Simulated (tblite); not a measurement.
Species: C₄H₂N₂S.
SMILES: `s1nnc(C#C)c1`

Level: GFN2-xTB in tblite, geometry and Hessian alike; calculated harmonic values, unscaled, isolated species. This tight-binding method is rough: wavenumbers can miss measured ones by several per cent, in bad cases by 10 to 20.

Harmonic wavenumbers (cm⁻¹): 134.8, 134.8, 360.2, 434.1, 495.2, 508.4, 618.6, 620.1, 669.2, 696.0, 748.9, 780.5, 877.5, 1002.7, 1061.1, 1270.1, 1410.9, 1458.3, 2260.6, 3186.2, 3398.2.

A = 8116, B = 1536, C = 1292 MHz; mass 109.994 u (most abundant isotopes); point group Cs, symmetry number 1.

Problem. What is the zero-point energy?

Solution. Half the sum of the wavenumbers: 11063 cm⁻¹ = 132.34 kJ/mol.

Problem. Give the ideal-gas entropy at 400 K and 1 bar in the rigid-rotor, harmonic-oscillator model (classical rotation).

Solution. Translation 173.59, rotation 118.27, vibration 70.37: S = 362.2 J/(mol K).

Problem. And Cp and H(400 K) − H(0)?

Solution. Cp = 121.35 J/(mol K), of which vibrations give 88.10 (their classical limit is 21 R = 174.6); H(400 K) − H(0) = 29.87 kJ/mol without the zero-point energy, 16.56 from vibrations.

Problem. Blend soft modes into free rotors: weight 1/[1 + (100 cm⁻¹/ν̃)⁴] for the oscillator and the rest for a rotor with moment μB/(μ + B), μ = h/(8π²ν), B = 10⁻⁴⁴ kg m². What vibrational entropy results?

Solution. 69.24 J/(mol K) in place of 70.37, which changes −T·S at 400 K by +0.45 kJ/mol.

Problem. How do the functions run with temperature in this model?

Solution. 
```tsv
T (K)	S (J/(mol K))	Cp (J/(mol K))	H − H(0) (kJ/mol)	G − H(0) (kJ/mol)	ln q(vib)
50	224.4	38.7	1.73	-9.49	0.04
100	254.3	48.4	3.91	-21.52	0.32
298.15	329.7	100.1	18.53	-79.76	2.25
373.15	354.0	116.4	26.67	-105.41	3.15
500	391.0	136.7	42.81	-152.72	4.74
750	451.5	160.6	80.29	-258.34	7.81
1000	499.7	174.2	122.28	-377.45	10.63
```

q(vib) and H(0) count from the zero-point level.

Hindered rotation and anharmonicity are outside this model.

Hardware: Arm Neoverse V1, one thread, on a shared host. Cost: 0.19 s of wall time. The figure is for the frequency step alone.
